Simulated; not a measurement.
def2 core potentials replace the inner electrons of Sn.

Species: adamantane-like cage (HSn)3(isopropylSn)S6 (charge 0, multiplicity 1).

Level of theory: PBE0-D3(BJ)/def2-SVP. No frequencies were computed at this level.

Input:
```yaml
crystal:
  periodic: [false, false, false]
  atoms:
    - { symbol: Sn, position_ang: [0.407593, -0.000458, 0.253557] }
    - { symbol: Sn, position_ang: [0.258902, -2.710719, -2.634813] }
    - { symbol: Sn, position_ang: [-2.423349, 0.064568, -2.51371] }
    - { symbol: Sn, position_ang: [-2.441123, -2.748433, 0.128364] }
    - { symbol: S, position_ang: [1.769267, -1.407257, -1.264215] }
    - { symbol: S, position_ang: [-1.045982, 1.473698, -1.115538] }
    - { symbol: S, position_ang: [-1.040343, -1.468875, 1.630368] }
    - { symbol: S, position_ang: [-3.914941, -1.321819, -1.180595] }
    - { symbol: S, position_ang: [-1.121832, -4.209724, -1.30214] }
    - { symbol: S, position_ang: [-1.100985, -1.27996, -4.055239] }
    - { symbol: H, position_ang: [1.206667, -3.707516, -3.668376] }
    - { symbol: H, position_ang: [-3.410071, 1.088986, -3.481161] }
    - { symbol: H, position_ang: [-3.453891, -3.752431, 1.090455] }
    - { symbol: C, position_ang: [1.717442, 1.335456, 1.585922] }
    - { symbol: C, position_ang: [2.131642, 2.521843, 0.767425] }
    - { symbol: C, position_ang: [0.930431, 1.667384, 2.818394] }
    - { symbol: H, position_ang: [2.560141, 0.682429, 1.806746] }
    - { symbol: H, position_ang: [2.79251, 3.148887, 1.366785] }
    - { symbol: H, position_ang: [1.271393, 3.121016, 0.47658] }
    - { symbol: H, position_ang: [2.675207, 2.221047, -0.12613] }
    - { symbol: H, position_ang: [0.069839, 2.288796, 2.580893] }
    - { symbol: H, position_ang: [0.591599, 0.769371, 3.3319] }
    - { symbol: H, position_ang: [1.569882, 2.223708, 3.504627] }
basis:
  gaussian: { orbitals: def2-svp }
hamiltonian:
  xc: pbe0
  dispersion: d3bj
relax:
  max_steps: 150
```

Output:

```
[...]
3541 factors; integrals over basis functions are off by at most 2.6e-4 eV
mean field evaluation 64: about -91573.0784 eV, gradient 2.3e-4 eV
mean field -91573.07841574 eV, -3365.2485613165 hartree, gradient 1.8e-5 eV, S^2 0.000000; 0 other end points of the search recorded, 0 dependent functions left out
reference -91573.07846742 eV, -3365.2485632158 hartree; 106, 106 occupied and 198, 198 virtual orbitals, 3541 factors
relax step   8: F+E_penalty+E_count = -91574.47296495 eV  Δ(F+E_penalty+E_count) = -1.388e-3 eV  max|allowed force component| = 6.493e-2 eV/Å  Δτ_max = 0.0353 Å  (31 SCF iters, accepted)
these checks for a lower state are left out or cut short: starts, cluster_reference, orbital_swaps, neighbouring_geometries, increment
3541 factors; integrals over basis functions are off by at most 2.6e-4 eV
mean field -91573.08180749 eV, -3365.2486859610 hartree, gradient 1.6e-5 eV, S^2 0.000000; 0 other end points of the search recorded, 0 dependent functions left out
reference -91573.08185919 eV, -3365.2486878610 hartree; 106, 106 occupied and 198, 198 virtual orbitals, 3541 factors
relax step   9: F+E_penalty+E_count = -91574.47541391 eV  Δ(F+E_penalty+E_count) = -2.449e-3 eV  max|allowed force component| = 8.362e-2 eV/Å  Δτ_max = 0.1064 Å  (31 SCF iters, accepted)
these checks for a lower state are left out or cut short: starts, cluster_reference, orbital_swaps, neighbouring_geometries, increment
3541 factors; integrals over basis functions are off by at most 2.6e-4 eV
mean field -91573.07973647 eV, -3365.2486098526 hartree, gradient 1.9e-5 eV, S^2 0.000000; 0 other end points of the search recorded, 0 dependent functions left out
reference -91573.07978810 eV, -3365.2486117500 hartree; 106, 106 occupied and 198, 198 virtual orbitals, 3541 factors
relax step  10: F+E_penalty+E_count = -91574.47344726 eV  Δ(F+E_penalty+E_count) = +1.967e-3 eV  max|allowed force component| = 1.049e-1 eV/Å  Δτ_max = 0.0706 Å  (30 SCF iters, rejected (line search))
these checks for a lower state are left out or cut short: starts, cluster_reference, orbital_swaps, neighbouring_geometries, increment
3541 factors; integrals over basis functions are off by at most 2.6e-4 eV
mean field -91573.08241123 eV, -3365.2487081483 hartree, gradient 1.8e-5 eV, S^2 0.000000; 0 other end points of the search recorded, 0 dependent functions left out
reference -91573.08246296 eV, -3365.2487100492 hartree; 106, 106 occupied and 198, 198 virtual orbitals, 3541 factors
relax step  11: F+E_penalty+E_count = -91574.47623649 eV  Δ(F+E_penalty+E_count) = -8.226e-4 eV  max|allowed force component| = 4.554e-2 eV/Å  Δτ_max = 0.0339 Å  (31 SCF iters, accepted)
these checks for a lower state are left out or cut short: starts, cluster_reference, orbital_swaps, neighbouring_geometries, increment
3541 factors; integrals over basis functions are off by at most 2.6e-4 eV
mean field -91573.08252197 eV, -3365.2487122177 hartree, gradient 1.9e-5 eV, S^2 0.000000; 0 other end points of the search recorded, 0 dependent functions left out
reference -91573.08257359 eV, -3365.2487141148 hartree; 106, 106 occupied and 198, 198 virtual orbitals, 3541 factors
relax step  12: F+E_penalty+E_count = -91574.47860262 eV  Δ(F+E_penalty+E_count) = -2.366e-3 eV  max|allowed force component| = 5.050e-2 eV/Å  Δτ_max = 0.0803 Å  (30 SCF iters, accepted)
these checks for a lower state are left out or cut short: starts, cluster_reference, orbital_swaps, neighbouring_geometries, increment
3541 factors; integrals over basis functions are off by at most 2.6e-4 eV
mean field evaluation 96: about -91572.9428 eV, gradient 2.4e0 eV
mean field -91573.08401105 eV, -3365.2487669404 hartree, gradient 1.8e-5 eV, S^2 0.000000; 0 other end points of the search recorded, 0 dependent functions left out
reference -91573.08406270 eV, -3365.2487688385 hartree; 106, 106 occupied and 198, 198 virtual orbitals, 3541 factors
relax step  13: F+E_penalty+E_count = -91574.47976455 eV  Δ(F+E_penalty+E_count) = -1.162e-3 eV  max|allowed force component| = 5.995e-2 eV/Å  Δτ_max = 0.0637 Å  (30 SCF iters, accepted)
these checks for a lower state are left out or cut short: starts, cluster_reference, orbital_swaps, neighbouring_geometries, increment
3541 factors; integrals over basis functions are off by at most 2.6e-4 eV
mean field -91573.08457536 eV, -3365.2487876785 hartree, gradient 1.8e-5 eV, S^2 0.000000; 0 other end points of the search recorded, 0 dependent functions left out
reference -91573.08462703 eV, -3365.2487895772 hartree; 106, 106 occupied and 198, 198 virtual orbitals, 3541 factors
relax step  14: F+E_penalty+E_count = -91574.48033787 eV  Δ(F+E_penalty+E_count) = -5.733e-4 eV  max|allowed force component| = 4.942e-2 eV/Å  Δτ_max = 0.0286 Å  (31 SCF iters, accepted)
these checks for a lower state are left out or cut short: starts, cluster_reference, orbital_swaps, neighbouring_geometries, increment
3541 factors; integrals over basis functions are off by at most 2.6e-4 eV
mean field -91573.08505654 eV, -3365.2488053614 hartree, gradient 1.8e-5 eV, S^2 0.000000; 0 other end points of the search recorded, 0 dependent functions left out
reference -91573.08510823 eV, -3365.2488072609 hartree; 106, 106 occupied and 198, 198 virtual orbitals, 3541 factors
relax step  15: F+E_penalty+E_count = -91574.48095317 eV  Δ(F+E_penalty+E_count) = -6.153e-4 eV  max|allowed force component| = 2.602e-2 eV/Å  Δτ_max = 0.0485 Å  (31 SCF iters, accepted)
these checks for a lower state are left out or cut short: starts, cluster_reference, orbital_swaps, neighbouring_geometries, increment
3541 factors; integrals over basis functions are off by at most 2.6e-4 eV
mean field -91573.08489184 eV, -3365.2487993090 hartree, gradient 1.9e-5 eV, S^2 0.000000; 0 other end points of the search recorded, 0 dependent functions left out
reference -91573.08494352 eV, -3365.2488012079 hartree; 106, 106 occupied and 198, 198 virtual orbitals, 3541 factors
relax step  16: F+E_penalty+E_count = -91574.48089519 eV  Δ(F+E_penalty+E_count) = +5.798e-5 eV  max|allowed force component| = 1.852e-2 eV/Å  Δτ_max = 0.0620 Å  (30 SCF iters, rejected (line search))
these checks for a lower state are left out or cut short: starts, cluster_reference, orbital_swaps, neighbouring_geometries, increment
3541 factors; integrals over basis functions are off by at most 2.6e-4 eV
mean field evaluation 128: about -91573.0847 eV, gradient 7.5e-4 eV
mean field -91573.08470848 eV, -3365.2487925705 hartree, gradient 1.8e-5 eV, S^2 0.000000; 0 other end points of the search recorded, 0 dependent functions left out
reference -91573.08476015 eV, -3365.2487944693 hartree; 106, 106 occupied and 198, 198 virtual orbitals, 3541 factors
relax step  17: F+E_penalty+E_count = -91574.48096195 eV  Δ(F+E_penalty+E_count) = -8.779e-6 eV  max|allowed force component| = 1.787e-2 eV/Å  Δτ_max = 0.0303 Å  (31 SCF iters, accepted)
these checks for a lower state are left out or cut short: starts, cluster_reference, orbital_swaps, neighbouring_geometries, increment
3541 factors; integrals over basis functions are off by at most 2.6e-4 eV
mean field -91573.08406713 eV, -3365.2487690012 hartree, gradient 1.9e-5 eV, S^2 0.000000; 0 other end points of the search recorded, 0 dependent functions left out
reference -91573.08411876 eV, -3365.2487708986 hartree; 106, 106 occupied and 198, 198 virtual orbitals, 3541 factors
relax step  18: F+E_penalty+E_count = -91574.48046549 eV  Δ(F+E_penalty+E_count) = +4.965e-4 eV  max|allowed force component| = 3.831e-2 eV/Å  Δτ_max = 0.0818 Å  (30 SCF iters, rejected (line search))
these checks for a lower state are left out or cut short: starts, cluster_reference, orbital_swaps, neighbouring_geometries, increment
3541 factors; integrals over basis functions are off by at most 2.6e-4 eV
mean field -91573.08467432 eV, -3365.2487913150 hartree, gradient 1.8e-5 eV, S^2 0.000000; 0 other end points of the search recorded, 0 dependent functions left out
reference -91573.08472605 eV, -3365.2487932163 hartree; 106, 106 occupied and 198, 198 virtual orbitals, 3541 factors
relax step  19: F+E_penalty+E_count = -91574.47968737 eV  Δ(F+E_penalty+E_count) = +1.275e-3 eV  max|allowed force component| = 6.007e-2 eV/Å  Δτ_max = 0.0401 Å  (31 SCF iters, rejected (line search))
these checks for a lower state are left out or cut short: starts, cluster_reference, orbital_swaps, neighbouring_geometries, increment
3541 factors; integrals over basis functions are off by at most 2.6e-4 eV
mean field -91573.08540093 eV, -3365.2488180176 hartree, gradient 1.8e-5 eV, S^2 0.000000; 0 other end points of the search recorded, 0 dependent functions left out
reference -91573.08545261 eV, -3365.2488199166 hartree; 106, 106 occupied and 198, 198 virtual orbitals, 3541 factors
relax step  20: F+E_penalty+E_count = -91574.48137513 eV  Δ(F+E_penalty+E_count) = -4.132e-4 eV  max|allowed force component| = 6.404e-3 eV/Å  Δτ_max = 0.0195 Å  (31 SCF iters, accepted)
these checks for a lower state are left out or cut short: starts, cluster_reference, orbital_swaps, neighbouring_geometries, increment
3541 factors; integrals over basis functions are off by at most 2.6e-4 eV
mean field -91573.08551148 eV, -3365.2488220802 hartree, gradient 1.8e-5 eV, S^2 0.000000; 0 other end points of the search recorded, 0 dependent functions left out
reference -91573.08556315 eV, -3365.2488239792 hartree; 106, 106 occupied and 198, 198 virtual orbitals, 3541 factors
relax step  21: F+E_penalty+E_count = -91574.48142986 eV  Δ(F+E_penalty+E_count) = -5.473e-5 eV  max|allowed force component| = 1.285e-2 eV/Å  Δτ_max = 0.0241 Å  (31 SCF iters, accepted)
these checks for a lower state are left out or cut short: starts, cluster_reference, orbital_swaps, neighbouring_geometries, increment
3541 factors; integrals over basis functions are off by at most 2.6e-4 eV
mean field evaluation 160: about -91573.0849 eV, gradient 4.3e-1 eV
mean field -91573.08557825 eV, -3365.2488245341 hartree, gradient 1.9e-5 eV, S^2 0.000000; 0 other end points of the search recorded, 0 dependent functions left out
reference -91573.08562993 eV, -3365.2488264330 hartree; 106, 106 occupied and 198, 198 virtual orbitals, 3541 factors
relax step  22: F+E_penalty+E_count = -91574.48144936 eV  Δ(F+E_penalty+E_count) = -1.951e-5 eV  max|allowed force component| = 1.088e-2 eV/Å  Δτ_max = 0.0115 Å  (24 SCF iters, accepted)
these checks for a lower state are left out or cut short: starts, cluster_reference, orbital_swaps, neighbouring_geometries, increment
3541 factors; integrals over basis functions are off by at most 2.6e-4 eV
mean field -91573.08564869 eV, -3365.2488271227 hartree, gradient 1.1e-5 eV, S^2 0.000000; 0 other end points of the search recorded, 0 dependent functions left out
reference -91573.08570037 eV, -3365.2488290217 hartree; 106, 106 occupied and 198, 198 virtual orbitals, 3541 factors
relax step  23: F+E_penalty+E_count = -91574.48146442 eV  Δ(F+E_penalty+E_count) = -1.505e-5 eV  max|allowed force component| = 5.225e-3 eV/Å  Δτ_max = 0.0099 Å  (25 SCF iters, accepted)
3541 factors; integrals over basis functions are off by at most 2.6e-4 eV
mean field -91573.08564869 eV, -3365.2488271227 hartree, gradient 1.1e-5 eV, S^2 0.000000; 1 other end points of the search recorded, 0 dependent functions left out
reference -91573.08570037 eV, -3365.2488290217 hartree; 106, 106 occupied and 198, 198 virtual orbitals, 3541 factors
Total energy: -91574.48151609 eV, -3365.3001243034 hartree
Atom 0 at     0.330984    -0.037521     0.294960 Å, force    -0.000196     0.000371    -0.000462 eV/Å
Atom 1 at     0.290406    -2.461455    -2.657085 Å, force    -0.000003    -0.001293     0.000123 eV/Å
Atom 2 at    -2.499882     0.100018    -2.273554 Å, force     0.000095     0.000246    -0.000106 eV/Å
Atom 3 at    -2.266973    -2.834123     0.141348 Å, force     0.000006     0.000812     0.000707 eV/Å
Atom 4 at     1.793618    -1.191740    -1.259078 Å, force    -0.000587     0.001022     0.000810 eV/Å
Atom 5 at    -1.150291     1.507771    -0.855382 Å, force    -0.000572    -0.000428     0.000600 eV/Å
Atom 6 at    -0.907325    -1.584063     1.695294 Å, force     0.000294    -0.000659    -0.000239 eV/Å
Atom 7 at    -3.872016    -1.432923    -1.001610 Å, force    -0.000047    -0.000279    -0.000490 eV/Å
Atom 8 at    -0.930208    -4.129887    -1.402037 Å, force    -0.000059     0.000211    -0.000551 eV/Å
Atom 9 at    -1.180515    -1.042179    -3.948471 Å, force     0.000622     0.000298     0.000259 eV/Å
Atom 10 at     1.252347    -3.311539    -3.781192 Å, force    -0.000234     0.000207     0.000314 eV/Å
Atom 11 at    -3.575201     1.118816    -3.120566 Å, force     0.000148    -0.000225     0.000118 eV/Å
Atom 12 at    -3.169463    -3.955611     1.057463 Å, force     0.000066    -0.000001    -0.000212 eV/Å
Atom 13 at     1.552135     1.201676     1.579520 Å, force     0.005225     0.000145    -0.004772 eV/Å
Atom 14 at     2.373882     2.154987     0.724802 Å, force    -0.002182    -0.000484    -0.000027 eV/Å
Atom 15 at     0.661953     1.900627     2.595880 Å, force    -0.002924    -0.000168     0.001962 eV/Å
Atom 16 at     2.214126     0.479903     2.086991 Å, force    -0.001845     0.004030    -0.000611 eV/Å
Atom 17 at     3.024131     2.774953     1.365742 Å, force    -0.001221    -0.000917     0.000984 eV/Å
Atom 18 at     1.730909     2.841236     0.150090 Å, force     0.002926    -0.003736     0.001805 eV/Å
Atom 19 at     3.020889     1.623141     0.010355 Å, force    -0.004268     0.001232     0.001355 eV/Å
Atom 20 at    -0.060989     2.573874     2.107403 Å, force     0.002700    -0.001912    -0.000712 eV/Å
Atom 21 at     0.093101     1.187703     3.212347 Å, force     0.001446     0.002713    -0.001704 eV/Å
Atom 22 at     1.274380     2.516333     3.276878 Å, force     0.000607    -0.001186     0.000850 eV/Å
Dipole moment:     0.238450     0.249350     0.251319 e Å
```

Cost: very roughly 40 core-minutes.
